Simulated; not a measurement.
The numbers below are computed, except where a source is named.
All-electron atom: Ac+ in [Rn] 7s2.

Level of theory: non-relativistic Kohn-Sham, TPSS, spin-polarised, spherical densities, point nucleus; meta-GGA in the generalised Kohn-Sham scheme; relativity is left out, which matters for an element this heavy (a radial shooting solver on a logarithmic mesh with Libxc functionals).

Energy parts (hartree):
part                       energy
total                 -23725.3895
kinetic                23720.4542
electron-nucleus      -56270.6726
Hartree                 9236.4575
exchange-correlation    -411.6286

Orbitals (lengths in bohr, moments of r in powers of bohr; <r^-3> diverges for s and p1/2):
1s: occ. 2; eigenvalue (hartree) -3447.404; <1/r> 88.46; <r> 0.01699
2s: occ. 2; eigenvalue (hartree) -593.4395; <1/r> 20.94; <r> 0.07121
2p: occ. 6; eigenvalue (hartree) -573.2529; <1/r> 20.98; <r> 0.06009; <r^-3> 25350
3s: occ. 2; eigenvalue (hartree) -147.7785; <1/r> 8.219; <r> 0.1778
3p: occ. 6; eigenvalue (hartree) -138.0128; <1/r> 8.178; <r> 0.1688; <r^-3> 5690
3d: occ. 10; eigenvalue (hartree) -119.8398; <1/r> 8.123; <r> 0.1465; <r^-3> 1031
4s: occ. 2; eigenvalue (hartree) -36.59273; <1/r> 3.692; <r> 0.3819
4p: occ. 6; eigenvalue (hartree) -32.14334; <1/r> 3.611; <r> 0.3823; <r^-3> 1437
4d: occ. 10; eigenvalue (hartree) -23.89397; <1/r> 3.453; <r> 0.3805; <r^-3> 237.2
4f: occ. 14; eigenvalue (hartree) -12.55483; <1/r> 3.198; <r> 0.3720; <r^-3> 59.25
5s: occ. 2; eigenvalue (hartree) -8.04597; <1/r> 1.676; <r> 0.8029
5p: occ. 6; eigenvalue (hartree) -6.38268; <1/r> 1.585; <r> 0.8415; <r^-3> 322.0
5d: occ. 10; eigenvalue (hartree) -3.51711; <1/r> 1.380; <r> 0.9508; <r^-3> 43.21
6s: occ. 2; eigenvalue (hartree) -1.47447; <1/r> 0.7163; <r> 1.792
6p: occ. 6; eigenvalue (hartree) -1.01476; <1/r> 0.6366; <r> 2.005; <r^-3> 52.61
7s: occ. 2; eigenvalue (hartree) -0.30896; <1/r> 0.2843; <r> 4.355

The highest occupied level is 7s at -8.407 eV. The density falls to 0.001 e/bohr^3 at r = 5.43 bohr. Summed over all electrons, <r^2> = 98.52 bohr^2, which gives a Langevin (diamagnetic) susceptibility term of -78 x 10^-6 cm^3/mol.

Time and hardware: the calculation behind this took 0.33 s (wall time) on one thread (processor not recorded).
